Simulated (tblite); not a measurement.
C2H14NPSi4.
Atom-mapped SMILES: `[CH3:1][NH:2][Si@@:3]1([PH2:4])[CH2:5][SiH2:6][SiH2:7][SiH2:8]1` (hydrogens: H9, H10, H11 on C1; H12 on N2; H13, H14 on P4; H15, H16 on C5; H17, H18 on Si6; H19, H20 on Si7; H21, H22 on Si8)

Structure used (GFN2-xTB), in Å, numbered top down from 1:
```xyz
22
C2H14NPSi4 angstrom
C      2.690    0.614    1.176
N      2.285    0.339   -0.178
Si     0.648    0.015   -0.623
P      0.837   -0.507   -2.807
C     -0.110   -1.554    0.226
Si    -2.020   -1.622    0.332
Si    -2.645    0.580    0.759
Si    -0.791    1.774   -0.022
H      2.901   -0.298    1.745
H      3.584    1.240    1.185
H      1.887    1.150    1.678
H      3.029   -0.078   -0.720
H      0.718    0.796   -3.247
H     -0.518   -0.733   -2.944
H      0.286   -1.599    1.243
H      0.256   -2.450   -0.277
H     -2.526   -2.129   -0.953
H     -2.382   -2.640    1.328
H     -2.931    0.822    2.180
H     -3.906    0.953    0.104
H     -1.106    2.661   -1.152
H     -0.198    2.686    0.967
```

Computed values, GFN2-xTB/tblite, gas phase, harmonic and unscaled. Errors from tens to a few hundred cm⁻¹ against measured bands are possible. Modes of hydrogen on phosphorus and silicon can be 10 to 20 % off. One conformer, not necessarily the lowest.

Harmonic wavenumbers (cm⁻¹): 26.1, 54.9, 79.8, 97.2, 99.3, 101.0, 116.1, 150.5, 176.8, 187.3, 231.4, 294.6, 306.7, 336.9, 355.9, 396.9, 412.1, 440.6, 448.0, 480.9, 496.3, 512.9, 531.1, 544.4, 605.9, 611.2, 666.3, 684.0, 693.6, 715.1, 754.4, 803.5, 810.0, 818.3, 845.0, 1002.1, 1059.6, 1106.5, 1114.1, 1154.0, 1162.8, 1346.6, 1422.5, 1457.0, 1492.7, 1504.3, 2154.8, 2165.7, 2171.5, 2180.9, 2187.7, 2195.1, 2312.6, 2402.4, 2903.6, 2952.3, 2968.7, 2976.6, 3024.6, 3423.9.

A = 993.2, B = 601.6, C = 531.8 MHz; mass 194.994 u (most abundant isotopes); point group C1, symmetry number 1.

Problem. Zero-point energy?

Solution. ½Σν̃ = 32364 cm⁻¹ = 92.53 kcal/mol.

Problem. What is S at 500 K and 1 bar for an ideal gas of classical rigid rotors and harmonic oscillators?

Solution. Translation 44.30, rotation 32.83, vibration 83.72: S = 160.9 cal/(mol K).

Problem. And Cp and H(500 K) − H(0)?

Solution. Cp = 77.16 cal/(mol K), of which vibrations give 69.22 (their classical limit is 60 R = 119.2); H(500 K) − H(0) = 24.27 kcal/mol without the zero-point energy, 20.30 from vibrations.

Problem. What must be added to the electronic energy to get the Gibbs energy at 500 K and 1 bar?

Solution. ZPE + [H(500 K) − H(0)] − T·S = 92.53 + 24.27 − 80.43 = 36.37 kcal/mol.

Problem. Which modes carry the vibrational entropy at 500 K?

Solution. 26.1 cm⁻¹: 7.13; 54.9 cm⁻¹: 5.66; 79.8 cm⁻¹: 4.92; 97.2 cm⁻¹: 4.53; 99.3 cm⁻¹: 4.48; 101.0 cm⁻¹: 4.45 cal/(mol K); the other 54 give 52.56 together.

Problem. How do the functions run with temperature in this model?

Solution. 
```
 T (K)  S (cal/(mol K))  Cp (cal/(mol K))  H − H(0) (kcal/mol)  G − H(0) (kcal/mol)  ln q(vib)
    50             65.4              18.0                 0.61                -2.67       1.22
   100             81.0              27.6                 1.76                -6.34       3.54
298.15            125.9              58.2                10.45               -27.08      12.96
373.15            139.9              66.4                15.13               -37.05      16.32
   750            195.1              91.9                45.54              -100.82      31.21
  1000            223.0             101.6                69.80              -153.20      39.50
```

q(vib) and H(0) count from the zero-point level.

Hindered rotation and anharmonicity are outside this model. Other conformers, if any are populated, would add a mixing term that is left out. The structure is chiral; the term R ln 2 for an equal mix with its mirror image is left out.

Run time: the GFN2-xTB harmonic vibrations run behind this (22 atoms in its input) took 1.7 s of wall time on one thread of Arm Neoverse V1. The host was shared with other jobs.
